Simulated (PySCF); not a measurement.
In(F)3(HOMe) (CH4F3InO), SMILES OC.[F][In]([F])[F] (of its parts, which are bonded in the computed structure), neutral, multiplicity 1.

Geometry optimised at B3LYP-D3(BJ)/def2-SVP. The structure was generated by enumeration; whether it is a known compound was not checked. The def2 effective core potentials stand for the cores of In; spin–orbit coupling is left out.

Two levels are set side by side: PBE/def2-TZVP (PySCF) and ωB97X/def2-TZVP (PySCF). Same geometry, gas phase. Differences are taken from unrounded values.

```tsv
quantity	ωB97X
orbital gap (eV)	12.29
highest occupied level (eV)	-12.61
lowest empty level (eV)	-0.32
dipole moment (D)	4.31
mean polarisability (bohr³)	45.6
```

### Question
What does PBE give, and how far is it from ωB97X? (Estimate from the structure and the level; the computed values follow.)

### Answer

```csv
quantity,PBE,PBE minus ωB97X
orbital gap (eV),4.93,-7.36
highest occupied level (eV),-8.29,4.32
lowest empty level (eV),-3.36,-3.04
dipole moment (D),4.21,-0.10
mean polarisability (bohr³),50.1,4.5
```

Without exact exchange PBE keeps part of each electron's self-repulsion, which lifts occupied levels and narrows the gap. PBE's more diffuse valence density responds more strongly to a field. Differences between two approximate levels are no errors against the true value.

Rough cost on one machine, each run with all the roots and properties that it gave: ωB97X against PBE within a factor of 2.
